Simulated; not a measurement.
The gradient vanishes at this geometry of MoH4 (point group Td).

```xyz
5

Mo     0.0000     0.0000     0.0000
H     -0.0119     0.0111     1.6897
H      1.5971    -0.0002    -0.5521
H     -0.7956     1.3742    -0.5779
H     -0.7896    -1.3852    -0.5598
```
Charge 0, spin multiplicity 3.

Question: Minimum or saddle, according to CCSD(T)/def2-TZVP with def2 ECPs, unrestricted, no frozen orbitals as run?

Answer: Minimum. Modes (cm⁻¹): 514, 514, 514, 679, 679, 1934, 1934, 1934, 1969. No other multiplicity that converged ends lower. <S²> of the reference determinant is 2.11 against 2.00 for a pure state. Frozen orbitals beyond the core potentials: 0. Spin–orbit coupling is left out, which matters for heavy atoms.
